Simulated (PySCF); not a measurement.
**From a computed spectrum to the compound**

A species of 11 atoms with charge 1 has these harmonic modes (PBE0, small Gaussian bases with core potentials, PySCF 2.14.0):

| cm⁻¹ | km/mol | symmetry |
| --- | --- | --- |
| 241 | 0.0 | e1 |
| 241 | 0.0 | e1 |
| 268 | 17.7 | a1 |
| 614 | 0.0 | e2 |
| 614 | 0.0 | e2 |
| 804 | 159.3 | a1 |
| 814 | 5.6 | e1 |
| 814 | 5.6 | e1 |
| 846 | 0.0 | e2 |
| 846 | 0.0 | e2 |
| 912 | 0.0 | e2 |
| 912 | 0.0 | e2 |
| 1031 | 25.7 | e1 |
| 1031 | 25.7 | e1 |
| 1072 | 0.0 | e2 |
| 1072 | 0.0 | e2 |
| 1160 | 2.9 | a1 |
| 1272 | 0.0 | a2 |
| 1431 | 0.0 | e2 |
| 1431 | 0.0 | e2 |
| 1479 | 2.4 | e1 |
| 1479 | 2.4 | e1 |
| 3230 | 0.0 | e2 |
| 3230 | 0.0 | e2 |
| 3244 | 3.6 | e1 |
| 3244 | 3.6 | e1 |
| 3255 | 0.5 | a1 |

Question: Which species is it, and in which structure?

Answer: [Sm(Cp)]+ (singlet in the valence; each metal's 4f electrons, 6 of them, lie in its core potential, out of spins and levels):
```xyz
11

Sm    0.0000    0.0000   -0.7310
C     1.2070    0.0000    1.7028
C     0.3730    1.1479    1.7028
C    -0.9765    0.7094    1.7028
C    -0.9765   -0.7094    1.7028
C     0.3730   -1.1479    1.7028
H     2.2974    0.0000    1.7648
H     0.7099    2.1849    1.7648
H    -1.8586    1.3504    1.7648
H    -1.8586   -1.3504    1.7648
H     0.7099   -2.1849    1.7648
```
Ideal gas at 298.15 K and 1 bar: S = 327.3 J/(mol K), Cp = 89.2 J/(mol K), H − H(0 K) = 16.2 kJ/mol (rigid rotor, harmonic modes, spin degeneracy alone, that of the 4f electrons in the core included). An lcecp potential fixes the number of 4f electrons, so in runs with it no electron can move into or out of that shell.
 This is one of several that fit.

Run time: the PySCF run behind this (11 atoms in its input) needed 99 s of wall time on 2 threads of Arm Neoverse V1. The host was shared with other jobs, which can slow a run.
